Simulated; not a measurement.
ZrCp2(SeMe)2 (C₁₂H₁₆Se₂Zr) was relaxed with PBE-D4 (def2-SVP) in these states: charge -1 doublet, neutral singlet, neutral triplet. The geometries follow in no particular order.

In the def2 sets Zr takes a core potential; there is no spin–orbit coupling.

A:

Cartesian coordinates in Å:
```
Zr 0.461 -0.289 -0.141
C 0.707 -1.107 -2.568
C 0.777 -2.238 -1.695
C 1.952 -2.077 -0.887
C 2.601 -0.849 -1.264
C 1.820 -0.265 -2.315
H -0.094 -0.906 -3.292
H 0.058 -3.065 -1.651
H 2.323 -2.792 -0.142
H 3.544 -0.458 -0.865
H 2.005 0.709 -2.782
C -0.769 0.113 2.007
C 0.604 0.292 2.353
C 1.270 -0.949 2.180
C 0.301 -1.917 1.750
C -0.965 -1.266 1.644
H -1.537 0.894 2.023
H 1.077 1.244 2.616
H 2.342 -1.130 2.330
H 0.497 -2.975 1.538
H -1.911 -1.730 1.340
Se 1.244 2.314 -0.280
C -0.430 3.380 -0.180
H -1.138 2.999 -0.943
H -0.199 4.449 -0.369
H -0.892 3.290 0.825
Se -1.940 0.195 -1.437
C -3.230 0.926 -0.131
H -3.410 0.218 0.704
H -4.193 1.100 -0.652
H -2.874 1.890 0.286
```

B:

```csv
atom,x (Å),y (Å),z (Å)
Zr1,-0.4430,-0.1063,-0.3998
C2,-2.2557,1.3856,-1.3695
C3,-2.8109,0.1021,-1.0746
C4,-2.1698,-0.8482,-1.9403
C5,-1.2064,-0.1523,-2.7471
C6,-1.2763,1.2306,-2.3902
H7,-2.5410,2.3335,-0.8956
H8,-3.6187,-0.1042,-0.3623
H9,-2.4049,-1.9174,-2.0023
H10,-0.5771,-0.5858,-3.5335
H11,-0.6823,2.0396,-2.8345
C12,1.0647,-1.2122,1.2037
C13,1.2983,-1.8461,-0.0643
C14,0.1092,-2.5466,-0.4176
C15,-0.8514,-2.3589,0.6243
C16,-0.2655,-1.5416,1.6312
H17,1.7925,-0.6214,1.7702
H18,2.2275,-1.8209,-0.6462
H19,-0.0438,-3.1271,-1.3363
H20,-1.8703,-2.7666,0.6414
H21,-0.7446,-1.2357,2.5691
Se22,1.5546,1.7500,-0.9595
C23,3.1554,1.2857,0.0817
H24,2.9689,1.4464,1.1615
H25,3.9770,1.9524,-0.2391
H26,3.4418,0.2301,-0.0842
Se27,-0.5740,2.1199,1.2700
C28,0.5279,1.7695,2.8589
H29,0.2299,0.8220,3.3457
H30,0.3910,2.6117,3.5619
H31,1.5971,1.7124,2.5769
```

C:

```xyz
31

Zr   -0.220   -0.401    0.220
C    -2.297   -1.335    1.328
C    -1.179   -1.637    2.161
C    -0.349   -2.566    1.462
C    -0.947   -2.827    0.194
C    -2.151   -2.062    0.110
H    -3.131   -0.670    1.585
H    -1.005   -1.239    3.169
H     0.575   -3.018    1.843
H    -0.555   -3.498   -0.579
H    -2.839   -2.032   -0.742
C     1.644    1.269   -0.163
C     2.202   -0.016   -0.427
C     2.196   -0.756    0.788
C     1.656    0.085    1.815
C     1.324    1.336    1.228
H     1.505    2.073   -0.895
H     2.562   -0.384   -1.395
H     2.572   -1.779    0.916
H     1.534   -0.182    2.872
H     0.887    2.192    1.754
Se   -0.385   -0.970   -2.352
C     0.462    0.521   -3.332
H    -0.025    1.477   -3.066
H     0.316    0.330   -4.412
H     1.547    0.583   -3.125
Se   -1.946    1.590    0.435
C    -1.094    3.237   -0.251
H    -0.250    3.556    0.389
H    -1.867    4.028   -0.240
H    -0.744    3.096   -1.291
```

Q: Judge from the bond lengths which geometry belongs to which state (an estimate).

A: A is the charge -1 doublet (Zr1–Se22 2.722 Å, Zr1–Se27 2.771 Å, Zr1–C13 2.565 Å); B is the neutral triplet (Zr1–Se22 2.784 Å, Zr1–Se27 2.786 Å, Zr1–C13 2.484 Å); C is the neutral singlet (Zr1–Se22 2.639 Å, Zr1–Se27 2.644 Å, Zr1–C13 2.537 Å).

At PBE-D4/def2-SVP the highest occupied level of the relaxed charge -1 doublet lies above zero (up to 1.28 eV). By energy differences its removal costs 0.66 eV (each at its own geometry, to the charge 0 singlet, at PBE0-D4/def2-TZVP). At PBE0-D4/def2-TZVP a singlet lies 1.72 eV below the neutral triplet.

Timing: 3 timed runs behind this (PBE-D4/def2-SVP relaxation; inputs of 31 atoms) took 2.4 to 2.7 min of wall time each, on one NVIDIA H100 GPU, with 2 threads of AMD EPYC 7R13. Launch command: `dft run in.yaml --threads 2 --pin off --events-out ev --progress --plain --max-ram 32768MiB --backend cuda --devices 0, --max-vram 18GiB`. The hosts and some GPUs were shared, so the times are rough. The program was a development build.
